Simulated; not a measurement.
`C=C[Si](O)(Cl)OC` + NH₃ → `C=C[Si](N)(Cl)OC` + H₂O  (ligand exchange at the Si–O bond)

Calculated with an electronic-structure code (gas phase, PBE0-D4/def2-TZVP geometries, no zero-point term in ΔE). CCSD(T)/CBS is the MP2 limit (def2-TZVPP, def2-QZVPP) plus CCSD(T) − MP2 in def2-TZVPP, frozen cores. This one scheme is used for every species. DFT in def2-TZVPP. Each species was taken in one conformer, which may not be the lowest.

(1) Is it downhill or uphill in electronic energy at CCSD(T)/CBS, and by how much? (Estimate.)

(2) What do these levels give: PBE-D4, ωB97M-V, B2PLYP, PBE, r2SCAN, MP2/def2-TZVPP, SCS-MP2/def2-TZVPP, CCSD(T)/def2-TZVPP, HF/def2-QZVPP, MP2/def2-QZVPP, SCS-MP2/def2-QZVPP, CCSD/CBS(def2)? (Estimate.)

Largest T1 diagnostic among the species: 0.011.

Results:

(1) Computed: Uphill: ΔE = +46.8 kJ/mol.

(2) Computed: PBE-D4 46.1, ωB97M-V 49.3, B2PLYP 51.8, PBE 48.1, r2SCAN 52.0, MP2/def2-TZVPP 48.0, SCS-MP2/def2-TZVPP 50.0, CCSD(T)/def2-TZVPP 49.3, HF/def2-QZVPP 56.9, MP2/def2-QZVPP 46.7, SCS-MP2/def2-QZVPP 48.7, CCSD/CBS(def2) 47.5 kJ/mol.

The D4 term adds −3.1 kJ/mol with B3LYP and −1.7 kJ/mol with PBE0; it sums over pairs of atoms, weighted by their polarisabilities, and B3LYP, whose exchange is more repulsive, gets the larger term. In def2-TZVPP, CCSD(T) changes the Hartree–Fock value by −7.6 kJ/mol (the triples alone add −0.7 kJ/mol) and MP2 changes it by −8.8 kJ/mol.

B3LYP here is the variant with VWN-RPA as its local correlation; programs differ in this.

Wall times of runs on species here (3 to 15 atoms): B97M-V/def2-TZVPP single point (2 runs), 0.55 to 1.2 s each on 2 threads; PBE0-D4/def2-TZVP relaxation (4 runs), 0.8 to 64 s each on 2 threads, plus one NVIDIA H100 GPU for 2 of the runs. The processor was AMD EPYC 7R13 (where recorded). Some hosts and some GPUs were shared, so the times are rough. The program was a development build.
